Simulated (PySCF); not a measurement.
**Structure revision by computed shifts**

A compound C$_{6}$H$_{7}$N gives the data below (simulated from a calculation) and was assigned the structure `Cc1cccnc1`.

13C{1H} NMR (computed): δ 155.9 (CH, 2C), 152.2 (C), 128.9 (CH, 2C), 23.9 (CH3).

1H NMR (500 MHz, computed): δ 8.87 (d, 2H), 7.24 (d, 2H), 2.51 (s, 3H).

[PySCF 2.14: GFN2-xTB structure; shieldings: GIAO PBE0/pcSseg-1; one conformer; one averaged value for each set of equivalent atoms; no solvent model; non-relativistic]

References, each an isolated molecule treated in the same way: 1H and 13C vs TMS.

Q: Compare with the shifts computed for the proposed structure, pairing carbons in order of shift.

A: Mapped SMILES: `[CH3:1][c:2]1[cH:3][cH:4][cH:5][n:6][cH:7]1`; H(Xn) means a hydrogen on atom n.

```csv
atom,computed for proposal,given list,difference
C7,156.0,155.9,+0.1
C5,153.0,155.9,-2.9
C3,141.7,152.2,-10.5
C2,137.8,128.9,+8.9
C4,128.1,128.9,-0.8
C1,21.1,23.9,-2.8
```

The rms difference is 5.9 ppm and the largest -10.5 ppm at C3 (aromatic CH). The proposal also would give 6 carbon signals, not 4. The carbon types in order of shift don't match either: CH, CH, CH, C, CH, CH3 for the proposal against CH, CH, C, CH, CH, CH3 in the data. The proposal doesn't fit.

Q: Which isomer fits?

A: SMILES Cc1ccncc1.

Carbon types of the structure: 1 × C, 4 × CH, 1 × CH3, which accounts for all hydrogens. δC 155.9: aromatic CH next to a ring nitrogen; the adjacent pyridine-type nitrogen withdraws density from it. δC 152.2: substituted aromatic carbon. δC 128.9: aromatic CH; the aromatic region. δH 8.87: hydrogen on an aromatic CH next to a ring nitrogen; ring current plus the neighbouring ring nitrogen.

Other isomers checked: C=C/C=C/CC#N (rms 11.2 ppm); C#C/C(C=C)=N\C (rms 27.3 ppm).

The shifts were computed for this structure.

Shifts are as computed. Against solution values, carbons near 30 ppm lie about +3 ppm off and those near 130 ppm about +5 ppm. Of 1211 compounds with measured shifts, 218 miss one by over three times the rms of a fit or turn the order of signals round; such compounds aren't used in these exercises. Multiplicities follow the n + 1 count of equivalent neighbours, as no J values were calculated; m marks all less simple cases, F and P coupling included.

Time and hardware: 4 timed runs behind this (PBE0/pcSseg-1 NMR shielding; inputs of 14 atoms) needed 14 to 23 s of wall time each, on one thread of Arm Neoverse V1 or Intel Xeon 6975P-C (where recorded). Some hosts were shared with other jobs, which can slow a run.
